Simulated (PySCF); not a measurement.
Isomers of C6H8OSSi, one conformer each; single-point electronic energies without zero-point terms and without any empirical dispersion term.

Computed with PySCF at PBE0/pcSseg-1, non-relativistic, each on one gas-phase PBE0-D3(BJ)/def2-SVP geometry that isn't relaxed in the solvent. The solvent is an IEF-PCM continuum (Bondi radii, 1.10 Å for H, scaled by 1.2). Only the electrostatic response of the medium enters.

```tsv
isomer	relative energy, gas (kcal/mol)	dipole (D)
`[SiH3]O/C=C\c1cccs1`	0.0	1.56
`C(c1sccc1)(O[SiH3])=C`	1.0	0.55
```

Problem. How do the relative energies look in dichloromethane (ε = 8.93)?

Solution. 
```json
{"isomer": "`[SiH3]O/C=C\\c1cccs1`", "relative energy, solvent (kcal/mol)": "0.0", "E(solvent) − E(gas) (kcal/mol)": "-4.3", "dipole in solvent (D)": "1.97"}
{"isomer": "`C(c1sccc1)(O[SiH3])=C`", "relative energy, solvent (kcal/mol)": "1.7", "E(solvent) − E(gas) (kcal/mol)": "-3.6", "dipole in solvent (D)": "0.82"}
```

The order is unchanged. Conformers: `[SiH3:1][O:2]/[CH:3]=[CH:4]\[c:5]1[cH:6][cH:7][cH:8][s:9]1` with Si1–O2–C3–C4 -179°, C3–C4–C5–C6 180°; `[CH2:1]=[C:2]([O:3][SiH3:4])[c:5]1[cH:6][cH:7][cH:8][s:9]1` with C1–C2–O3–Si4 0°, C1–C2–C5–C6 2°. `[SiH3]O/C=C\c1cccs1` gains most from the continuum, and it has the largest gas-phase dipole. The gains span 0.7 kcal/mol, the gas-phase energies 1.0 kcal/mol.

Time and hardware: 4 timed runs behind this (PBE0/pcSseg-1 NMR shielding; inputs of 17 atoms) needed 43 s to 2.1 min of wall time each, on one thread of Arm Neoverse V1 or Intel Xeon at 2.5 GHz. The hosts were shared with other jobs, which can slow a run.
